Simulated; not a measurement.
PBE exchange is replaced step by step with exact exchange (0 % is PBE, 25 % PBE0; no dispersion term), basis def2-TZVP. System: the cluster KBr₂. The state is a doublet with charge 0. Geometry: PBE-D4/def2-TZVP, each spin state at its own.

The relaxed quartet has other bonds than the doublet, so its gap is one between isomers.

Geometry of the doublet:

```tsv
atom	x (Å)	y (Å)	z (Å)
K1	0.586	0.959	1.360
Br2	-1.472	0.412	-0.800
Br3	0.886	-1.371	-0.559
```

At PBE-D4/def2-TZVP the gap within one spin of the charge 0 quartet nearly closes, so an electron or hole may be smeared out by delocalisation error. In the doublet, Br2 and Br3 lie 2.97 Å apart (atoms count from 1), so these atoms are partly bonded to each other. In the quartet, Br2 and Br3 lie 2.70 Å apart (atoms count from 1), so these atoms are partly bonded to each other. The structure comes from a short search, and lower isomers may exist.

HOMO and LUMO are taken over both spins.

| exact exchange (%) | HOMO (eV) | LUMO (eV) | gap (eV) | ⟨S²⟩ | quartet − doublet (kJ/mol) |
| --- | --- | --- | --- | --- | --- |
| 0 | -5.21 | -4.36 | 0.86 | 0.752 | 407.6 |
| 5 | -5.47 | -4.20 | 1.27 | 0.752 | 413.6 |
| 10 | -5.72 | -4.04 | 1.68 | 0.753 | 419.7 |
| 15 | -5.97 | -3.88 | 2.09 | 0.753 | 425.8 |
| 25 | -6.49 | -3.56 | 2.93 | 0.754 | 438.0 |
| 35 | -7.01 | -3.24 | 3.77 | 0.756 | 450.3 |
| 50 | -7.80 | -2.75 | 5.05 | 0.758 | 467.1 |

Time and hardware: 14 timed runs behind this (inputs of 3 atoms) took 4.6 to 32 s of wall time each (median 9.3 s), on 2 threads of Arm Neoverse V1. Launch command: `dft run in.yaml --threads 2 --pin off --events-out ev --progress --plain --max-ram 4352MiB`. The hosts were shared, so the times are rough. The program was a development build.
